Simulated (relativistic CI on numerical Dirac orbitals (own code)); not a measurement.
# Ds¹⁰⁵⁺: sensitivity of the levels to the model

Base calculation: Dirac-Coulomb-Breit CI, separate exchange-only KLI orbitals for each configuration, model QED (radiative potential, 1s self-energy scaled to tabulated hydrogen-like ionisation energies), unscaled Slater integrals.

CI space (outside the closed core 1s2): 2s²2p, 2s2p², 2p³, 2s²3s, 2s²3p, 2s²3d, 2p²3s, 2p²3p, 2s2p3s, 2p²3d, 2s2p3p, 2s²4s, 2s²4p, 2s2p3d, 2s²4d, 2s²4f. Levels of other configurations are missing.

Variants: (1) P86 correlation estimate; (2) QED terms removed; (3) one mean potential for all configurations. Shifts of the energy above 2s²2p ²P°1/2, in eV, for the lowest level and the first level of each name with at least 55 % of one term (blank where a level changes its place among those of its configuration and J or its character, or is not in the variant):

| Level | Base | Δ(1) | Δ(2) | Δ(3) |
| --- | --- | --- | --- | --- |
| 2s²2p ²P°1/2 | 0.0 | 0.0 | 0.0 | 0.0 |
| 2s²2p ²P°3/2 | 10349.4 | 0.0 | +10.4 | +0.3 |
| 2s2p² ⁴P3/2 | 10691.7 | -0.2 | +75.5 | +0.6 |
| 2s2p² ²D5/2 | 10727.3 | -0.2 | +75.5 | +0.6 |
| 2s2p² ²D3/2 | 10876.1 | -0.2 | +75.6 | +0.5 |
| 2s2p² ²P1/2 | 10881.7 | -0.2 | +75.6 | +0.5 |
| 2s2p² ⁴P5/2 | 21074.1 | -0.2 | +84.7 | +0.6 |
| 2s2p² ²S1/2 | 21275.3 | -0.2 | +84.8 | +0.5 |
| 2s2p² ²P3/2 | 21278.0 | -0.2 | +84.8 | +0.6 |
| 2p³ ⁴S°3/2 | 21650.8 | -0.4 | +151.5 | +1.3 |
| 2p³ ²D°5/2 | 21662.8 | -0.4 | +151.5 | +1.3 |
| 2p³ ²P°1/2 | 21778.5 | -0.4 | +151.5 | +1.3 |
| 2s²3s ²S1/2 | 29377.0 | +1.3 | +6.2 | -2.1 |
| 2s²3p ²P°1/2 | 29531.5 | +1.3 | +27.2 | -1.5 |

At this charge energies of transitions that change n are usually good to better than 1 %, and those within a shell (Δn = 0) to a few per cent.

Ionisation energy from the two ground configurations alone: base 50641.2 eV; QED terms removed 50673.8 eV. The NIST ASD value (theoretical) is 50700 eV.

LS names give the leading component of a level, which can be under half, so a name can repeat, a term be missing and a line seem to break the LS rules.

Timing: 4 timed runs behind this needed 0.18 to 0.54 s of wall time each, on one thread (processor not recorded).
